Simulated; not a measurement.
## One molecule, several partners

CH₃Cl (SMILES CCl) beside different partners, each pair relaxed from a docking trial to one local arrangement, named by its closest contact against the van der Waals radii; a more strongly bound one may exist. Pairs that react, share a proton or have a doubtful reference are left out. Counterpoise interaction energies from the frozen fragments; negative means bound. Gas-phase electronic energies, without zero-point energy, by CCSD(T) at an estimated basis limit (MP2 extrapolated from triple and quadruple zeta, plus CCSD(T) − MP2 in triple zeta); the program, def2-TZVPPD and QZVPPD, frozen cores, on PBE0-D4/def2-TZVP (TZVPD for anions) structures. Extrapolation: Hartree–Fock as exp(−7.88 √X), correlation as X^−2.97.

```
          partner  closest contact, atom of CH₃Cl first (Å)  interaction energy (kcal/mol)
              HCl                               Cl···H 2.32                              ?
               F⁻                                H···F 1.59                         -18.23
               H₂                               Cl···H 3.01                          -0.64
              Cl⁻                               C···Cl 3.14                         -10.89
CH₂O (SMILES C=O)                               Cl···C 3.17                          -3.27
               HF                               Cl···H 2.17                          -4.72
```

Problem. What is the interaction energy with HCl? (To be estimated.)

Solution. Computed: -3.41 kcal/mol. It counts from the two fragments frozen as in the pair.

Problem. Which of these pairs would not bind at these structures without electron correlation? (A judgement: the text doesn't fix the answer.)

Solution. The calculation gives: H₂: the Hartree–Fock interaction is repulsive at this distance, so correlation does the binding there; at its own, longer distance Hartree–Fock may still bind a polar pair.

The T1 diagnostic stays at or below 0.023.

For scale, one of the runs: CCSD(T)/def2-TZVPPD, 250 basis functions (an equivalent command: `dft run in.yaml --threads 4`). Hardware: 4 CPU threads, shared host. Wall time 31 s; peak host memory 6 GiB.
